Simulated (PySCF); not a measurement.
**Dipole moment and polarisability of `C[C@@H]1CC(F)=CS1(=O)=O`**

Compound: C₅H₇FO₂S.
Cartesian coordinates in Å at the GFN2-xTB level; atoms count from 1:
```xyz
16
C5H7FO2S angstrom
C      1.9565   -0.2713    0.2829
C      0.4767   -0.1984    0.5806
C     -0.3927   -1.1587   -0.2157
C     -1.6996   -0.4787   -0.4932
F     -2.7028   -1.2870   -0.8674
C     -1.7993    0.8284   -0.3729
S     -0.1795    1.4520    0.0904
O      0.4852    1.9338   -1.0864
O     -0.2605    2.3358    1.2164
H      2.3443   -1.2733    0.4580
H      2.4965    0.4293    0.9150
H      2.1308    0.0071   -0.7543
H      0.2692   -0.2666    1.6478
H     -0.5702   -2.0978    0.3139
H      0.0851   -1.4002   -1.1708
H     -2.6472    1.4548   -0.5558
```

Level: PBE0/def2-SVPD (PySCF), static field, nuclei fixed, core orbitals frozen in the response. The polarisability tensor in these axes (au):

```
x   84.65  1.18  4.11
y    1.18 90.90  3.56
z    4.11  3.56 67.89
```

**Question.** Diagonalise the tensor; give its mean and Δα, where Δα² is half the sum of the squared differences of the eigenvalues.

**Answer.** Principal values 66.52, 85.01 and 91.91 au; mean 81.15 au = 12.02 Å³ = 13.38 × 10⁻⁴⁰ C²·m²/J; Δα = 22.74 au (28 % of the mean).

**Question.** What is the dipole moment, and where does it point?

**Answer.** (0.04, -4.35, 0.40) D, 4.37 D in size, pointing from the negative to the positive side. Measured along this direction, the outermost atoms are O9 at the negative end and H14 at the positive end.

**Question.** How large is μ²/3kT at 400 K beside α?

**Answer.** In Gaussian units μ²/3kT = 115.09 Å³ against 12.02 Å³, a ratio of 9.57; the Debye molar polarisation (4π/3)N_A(α + μ²/3kT) is 320.7 cm³/mol, leaving out the vibrational part.

**Question.** Along which axes do the principal values lie, and how far do the nuclei extend along each?

**Answer.** Largest value along (0.26, 0.95, 0.18), where the nuclei span 4.45 Å; middle along (0.94, -0.29, 0.17), 5.66 Å; least along (-0.21, -0.13, 0.97), 2.98 Å. The strongest response doesn't lie along the longest of the three spans.

**Question.** Give the eigenvalues of the traceless quadrupole moment Θ = ½Σq(3rr − r²1), origin at the centre of nuclear charge.

**Answer.** -11.18, -3.29, 14.46 D·Å. The values depend on the origin, since the dipole doesn't vanish. The electronic extent ⟨r²⟩ about the same centre is 1255 bohr², a root-mean-square distance of 2.12 Å for the 78 electrons.

Isolated species at its GFN2-xTB geometry (one conformer only).

Cost: the TDDFT PBE0/def2-SVPD run behind this (16 atoms in its input) took 59 s on one thread of Arm Neoverse V1, with a peak memory of 1 GiB. The host was shared with other jobs, which can slow a run.
